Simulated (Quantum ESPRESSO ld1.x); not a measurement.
All-electron atom: the lawrencium ion Lr23+ in [Xe] 4f14 5d10 5f1 6s1. All-electron calculation, Dirac Kohn-Sham, PW91, spin-unpolarised, spherical densities, point nucleus; open shells fill j = l - 1/2 first. Program: ld1.x of Quantum ESPRESSO 7.5.

Unscreened Slater integrals over Kohn-Sham orbitals (cm^-1). Large and small components are both included. Empty in this configuration: 5f7/2.

integral,value
"F0(5f7/2,5f7/2)",271360
"F2(5f7/2,5f7/2)",141600
"F4(5f7/2,5f7/2)",96368
"F6(5f7/2,5f7/2)",72519
"F0(5f7/2,5f5/2)",272980
"F2(5f7/2,5f5/2)",142330
"F4(5f7/2,5f5/2)",96835
"G2(5f7/2,5f5/2)",141940
"G4(5f7/2,5f5/2)",96607
"G6(5f7/2,5f5/2)",72691
"F0(5f7/2,6s1/2)",229720
"G3(5f7/2,6s1/2)",54081
"F0(5f7/2,5d5/2)",284330
"F2(5f7/2,5d5/2)",147870
"F4(5f7/2,5d5/2)",100690
"G1(5f7/2,5d5/2)",183570
"G3(5f7/2,5d5/2)",117470
"G5(5f7/2,5d5/2)",85624
"F0(5f7/2,5d3/2)",287940
"F2(5f7/2,5d3/2)",148600
"G3(5f7/2,5d3/2)",117020
"G5(5f7/2,5d3/2)",85204
"F0(5f5/2,5f5/2)",274640
"F2(5f5/2,5f5/2)",143150
"F4(5f5/2,5f5/2)",97379
"F0(5f5/2,6s1/2)",230550
"G3(5f5/2,6s1/2)",52571
"F0(5f5/2,5d5/2)",286250
"F2(5f5/2,5d5/2)",149100
"F4(5f5/2,5d5/2)",101610
"G1(5f5/2,5d5/2)",184880
"G3(5f5/2,5d5/2)",118460
"G5(5f5/2,5d5/2)",86367
"F0(5f5/2,5d3/2)",289970
"F2(5f5/2,5d3/2)",150030
"G1(5f5/2,5d3/2)",186150
"G3(5f5/2,5d3/2)",118740
"F0(6s1/2,6s1/2)",207690
"F0(6s1/2,5d5/2)",236500
"G2(6s1/2,5d5/2)",43444
"F0(6s1/2,5d3/2)",238270
"G2(6s1/2,5d3/2)",39168
"F0(5d5/2,5d5/2)",300120
"F2(5d5/2,5d5/2)",159310
"F4(5d5/2,5d5/2)",110000
"F0(5d5/2,5d3/2)",304510
"F2(5d5/2,5d3/2)",161270
"G2(5d5/2,5d3/2)",160440
"G4(5d5/2,5d3/2)",110820
"F0(5d3/2,5d3/2)",309190
"F2(5d3/2,5d3/2)",163820

The run behind this took 2 s of wall time on one thread (processor not recorded).
